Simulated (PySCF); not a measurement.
Atom-mapped SMILES (the numbers label the heavy atoms): `[CH:1]#[C:2][Al:3]([F:4])[C:5]#[CH:6]`; H(Xn) means a hydrogen on atom n.

Geometry: PBE0-D3(BJ)/def2-SVP; GIAO absolute shieldings from PySCF 2.14.0 with density-fitted response routines, gas phase, non-relativistic, averaged over equivalent atoms.

At B3LYP/pcSseg-2 (251 basis functions, 17 s wall time on 1 thread of an Arm Neoverse V2, shared host):
```csv
atoms,σ (ppm)
C1/C6,75.5
C2/C5,88.2
Al3,440.2
F4,329.5
H(C1)/H(C6),29.56
```

Q: Predict the values at KT2/pcSseg-2 on the same geometry.

A: 
| atoms | σ at KT2/pcSseg-2 | change |
| --- | --- | --- |
| C1/C6 | 87.3 | +11.8 |
| C2/C5 | 100.2 | +12.0 |
| Al3 | 453.0 | +12.8 |
| F4 | 310.9 | -18.6 |
| H(C1)/H(C6) | 29.12 | -0.44 |

The largest change is at F4 (fluorine bonded to Al). Cost: 251 basis functions, 25 s wall time on 1 thread of an Arm Neoverse V2, shared host.
